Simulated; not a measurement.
Reactions of C2H6AlF, SMILES `[CH3][AlH][CH2]F`.

Computed with an electronic-structure code on PBE0-D4/def2-TZVP structures; ΔE is electronic, products minus reactants. CBS: MP2 limit from def2 TZ/QZ plus the TZ coupled-cluster correction, frozen cores. This one scheme is used for every species. def2 core potentials past Kr. For Te outer-core shells are correlated without core-valence functions, which leaves a few kJ/mol of doubt a bond. Each species was taken in one conformer, which may not be the lowest.

```json
{"reaction": "`[CH3][AlH][CH2]F` + `N=C=O` → `[CH3][AlH][N]=C=O` + `CF`", "CCSD(T)/CBS(def2) (eV)": "?"}
{"reaction": "`[CH3][AlH][CH2]F` + CH₄ → `C[CH2][AlH][CH3]` + H–F", "CCSD(T)/CBS(def2) (eV)": "-0.59"}
{"reaction": "`[CH3][AlH][CH2]F` + `[SiH3]N[SiH3]` → `[CH3][AlH][N]([SiH3])[SiH3]` + `CF`", "CCSD(T)/CBS(def2) (eV)": "-1.42"}
{"reaction": "`[CH3][AlH][CH2]F` + BH₃ → `B[CH2][AlH][CH3]` + H–F", "CCSD(T)/CBS(def2) (eV)": "-1.80"}
{"reaction": "`[CH3][AlH][CH2]F` + `CC[Te]B(O)O` → `CC(C)[Te]B(O)O` + `F[CH2][AlH2]`", "CCSD(T)/CBS(def2) (eV)": "?"}
{"reaction": "`[CH3][AlH][CH2]F` + `O[SiH](F)F` → `[CH3][AlH][O][SiH](F)F` + `CF`", "CCSD(T)/CBS(def2) (eV)": "?"}
{"reaction": "`[CH3][AlH][CH2]F` + H₂O → `[OH][AlH][CH2]F` + CH₄", "CCSD(T)/CBS(def2) (eV)": "-1.53"}
{"reaction": "`[CH3][AlH][CH2]F` + `[SiH3]SS` → `CSS[SiH3]` + `F[CH2][AlH2]`", "CCSD(T)/CBS(def2) (eV)": "0.41"}
{"reaction": "`[CH3][AlH][CH2]F` + `CN[SiH3]` → `CN([SiH3])CF` + `[CH3][AlH2]`", "CCSD(T)/CBS(def2) (eV)": "-0.01"}
{"reaction": "`[CH3][AlH][CH2]F` + `O[SiH2][SiH3]` → `[CH3][AlH][O][SiH2][SiH3]` + `CF`", "CCSD(T)/CBS(def2) (eV)": "-2.03"}
```

(1) Fill in the missing values. (An estimate is asked.)

Largest T1 diagnostic: 0.018, for `N=C=O`.

Results:

(1) The calculation gave: `[CH3][AlH][CH2]F` + `N=C=O` → `[CH3][AlH][N]=C=O` + `CF`: -1.87 eV; `[CH3][AlH][CH2]F` + `CC[Te]B(O)O` → `CC(C)[Te]B(O)O` + `F[CH2][AlH2]`: +0.38 eV; `[CH3][AlH][CH2]F` + `O[SiH](F)F` → `[CH3][AlH][O][SiH](F)F` + `CF`: -2.06 eV.

Wall-clock times of runs on species here (2 to 16 atoms): PBE0-D4/def2-TZVP relaxation (25 runs), 0.76 s to 2.1 min each on 2 to 4 threads, plus one NVIDIA H100 GPU for 3 of the runs; PBE0-D4/def2-TZVP vibrational analysis (20 runs), 0.8 s to 3 min each on 2 to 4 threads, plus one NVIDIA H100 GPU for one of the runs. They ran on various AMD EPYC, Arm Neoverse and Intel Xeon processors (where recorded). Some hosts and some GPUs were shared, so the times are rough. The program was a development build.
